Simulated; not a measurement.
Reaction (ligand exchange at the Sn–C bond): `C[CH](F)[SnH2][F]` + HBr → `[F][SnH2][Br]` + `CCF`

Computed with an electronic-structure code on PBE0-D4/def2-TZVP structures; ΔE is electronic, products minus reactants. CCSD(T)/CBS is the MP2 limit (def2-TZVPP, def2-QZVPP) plus CCSD(T) − MP2 in def2-TZVPP, frozen cores. Functionals use def2-TZVPP. B3LYP here is the variant with VWN-RPA as its local correlation; programs differ in this. def2 core potentials past Kr. For Br, Sn outer-core shells are correlated without core-valence functions, which leaves a few kJ/mol of doubt a bond. Scalar relativity is left out up to krypton. One conformer a species, not always the lowest.

Question: Is it downhill or uphill in electronic energy at CCSD(T)/CBS, and by how much? (An estimate is asked.)

Answer: The calculation gave: Downhill: ΔE = -141.5 kJ/mol.

Question: What do these levels give: PBE0-D4, ωB97X-V, B2PLYP, r2SCAN, B3LYP, HF/def2-TZVPP, SCS-MP2/def2-TZVPP, CCSD/def2-TZVPP, HF/def2-QZVPP, MP2/def2-QZVPP, SCS-MP2/def2-QZVPP, CCSD/CBS(def2)? (Estimate.)

Answer: the program gave: PBE0-D4 -142.3, ωB97X-V -141.9, B2PLYP -145.1, r2SCAN -143.6, B3LYP -146.7, HF/def2-TZVPP -172.7, SCS-MP2/def2-TZVPP -141.0, CCSD/def2-TZVPP -138.8, HF/def2-QZVPP -174.0, MP2/def2-QZVPP -143.0, SCS-MP2/def2-QZVPP -145.1, CCSD/CBS(def2) -145.4 kJ/mol.

Largest T1 diagnostic among the species: 0.013.

In def2-TZVPP, CCSD(T) changes the Hartree–Fock value by +37.8 kJ/mol (the triples alone add +3.9 kJ/mol) and MP2 changes it by +34.0 kJ/mol. From PBE to PBE0 (25 % exact exchange), in def2-TZVPP and without D4, ΔE moves by −8.3 kJ/mol. The D4 term adds +5.7 kJ/mol with B3LYP and +3.3 kJ/mol with PBE0; it sums over pairs of atoms, weighted by their polarisabilities, and B3LYP, whose exchange is more repulsive, gets the larger term.

Wall-clock times of runs on species here (2 to 11 atoms): PBE0-D4/def2-TZVPP single point (4 runs), 0.5 to 3.4 s each on 2 to 4 threads; CCSD(T)/def2-TZVPP single point (4 runs), 0.89 s to 6.6 min each on 2 to 4 threads, plus one NVIDIA H100 GPU for one of the runs; PBE0-D4/def2-TZVP relaxation (4 runs), 2.5 to 50 s each on 2 to 4 threads; PBE0-D4/def2-TZVP vibrational analysis (3 runs), 3.5 to 42 s each on 2 threads. They ran on AMD EPYC 7R13 or Arm Neoverse V1 (where recorded). Some hosts and some GPUs were shared, and the program was a development build.
